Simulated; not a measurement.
Species: Sg3+. Configuration: [Rn] 5f14 6d3 (the NIST ground configuration). All-electron calculation, scalar-relativistic Kohn-Sham, BLYP, spin-polarised, spherical densities, finite nucleus; open shells are filled with parallel spins first (spin-orbit coupling, left out, can overturn this in heavy ions); Fermi nuclear charge, rms radius 5.97 fm (estimated from 0.836 A^(1/3) + 0.57 fm). Program: a radial shooting solver on a logarithmic mesh with Libxc functionals.

Local quantities along the radius. ELF = 1/(1 + alpha^2) is the electron localisation function; alpha = (tau - tau_W)/tau_unif compares the Pauli kinetic energy density with that of the uniform gas (summed over spins); s = |grad rho|/(2 (3 pi^2)^(1/3) rho^(4/3)) is the reduced gradient; 4 pi r^2 rho is in e/bohr; -r V(r) is the screened charge that the Kohn-Sham potential of spin up presents (atomic units). tau is taken from the large components.

r (bohr),ELF,alpha,s,4 pi r^2 rho,-r V(r)
0.0014,0.999,0.02456,0.8411,68.67,104.9
0.001913,0.999,0.03337,0.7681,91.46,104.4
0.002613,0.998,0.04864,0.7254,116.7,103.9
0.003542,0.994,0.07662,0.7118,140.3,103.1
0.004838,0.982,0.1365,0.7251,157.6,102.1
0.00661,0.929,0.2755,0.7590,161.9,100.8
0.008958,0.739,0.5945,0.7784,152.5,99.12
0.01224,0.420,1.174,0.6839,139.6,96.94
0.01672,0.349,1.365,0.4281,145.1,94.18
0.02266,0.567,0.8738,0.2852,179.3,90.84
0.03096,0.747,0.5815,0.3464,215.3,86.61
0.04229,0.641,0.7481,0.4659,204.7,81.44
0.05731,0.361,1.331,0.3890,173.5,75.46
0.0783,0.519,0.9624,0.1945,195.2,68.42
0.107,0.693,0.6650,0.3278,211.2,60.48
0.145,0.395,1.239,0.4057,155.3,52.07
0.1981,0.497,1.005,0.1584,153.7,43.16
0.2706,0.701,0.6527,0.3551,150.3,34.42
0.3667,0.346,1.376,0.5140,78.69,26.62
0.501,0.518,0.9645,0.2120,63.32,19.56
0.6844,0.609,0.8009,0.3867,53.73,13.48
0.9276,0.460,1.083,0.4904,30.65,9.082
1.267,0.523,0.9550,0.5898,16.19,6.279
1.731,0.471,1.059,0.9143,6.616,4.759
2.346,0.255,1.710,1.481,1.946,4.026
3.205,0.076,3.490,2.857,0.3807,3.617
4.379,0.006,12.43,7.780,0.03625,3.347
5.935,0.000,99.03,31.15,0.001152,3.203

On this mesh the ELF has minima near r = 0.014, 0.057, 0.17, 0.43, 0.93 bohr, which separate the shells, and maxima near 0.031 (0.75), 0.11 (0.69), 0.27 (0.70), 0.58 (0.64), 1.5 (0.53).

Run time: the calculation behind this needed 0.48 s on one thread of Arm Neoverse N1. The host was shared with other jobs.
